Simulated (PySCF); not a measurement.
C2H2N (SMILES [CH2]C#N), doublet (typed; the unrestricted solution is spin-contaminated), at a GFN2-xTB geometry; HF/3-21G (PySCF).

Starting point, a job that works:

The PySCF input:
```python
from pyscf import gto, scf

mol = gto.M(
    atom='''
C     0.00333613   -0.16861170   -1.16204150
C    -0.00051194    0.02587429    0.17832093
N    -0.00381510    0.19281948    1.32887713
H     0.93232340   -0.24906440   -1.69689616
H    -0.92256280   -0.24424744   -1.70292033
''',
    basis='3-21g',
    spin=1,
    verbose=4,
)

mf = scf.UHF(mol)
mf.kernel()
```

It converges to -130.57509 Eh.

Edit:
```diff
 mf = scf.UHF(mol)
+mf.max_cycles = 200
+mf.conv_tol = 1e-2
 mf.kernel()
```

Q: Predict the outcome of the edited job.

A: mf.max_cycles is no attribute (max_cycle is), and conv_tol is loose. The run ends without an error, but with the wrong result: -130.57167 Eh against -130.57509 Eh for the correct input (2.15 kcal/mol). Signs: <S^2> 0.81 in place of 0.96.

Edit:
```diff
-N    -0.00381510    0.19281948    1.32887713
+N    -0,00381510    0.19281948    1.32887713
```

Q: What happens when this is run?

A: A coordinate of atom 3 has a decimal comma. The run ends without an error, but with the wrong result: -130.29034 Eh against -130.57509 Eh for the correct input (178.7 kcal/mol). Signs: nuclear repulsion 23.26 Eh in place of 53.53 Eh; <S^2> 0.75 in place of 0.96.

Edit:
```diff
     basis='3-21g',
-    spin=1,
 )
```

Q: What does the program do after this edit?

A: spin was left out for an open shell. The program stops before any SCF cycle: `RuntimeError: Electron number 21 and spin 0 are not consistent`.

Edit:
```diff
 mf = scf.UHF(mol)
-mf.kernel()
+mf.kernel
+print('E =', mf.e_tot)
```

Q: What does the program do after this edit?

A: mf.kernel was named but not called. No SCF is run; the script ends without an error and prints an energy of 0.
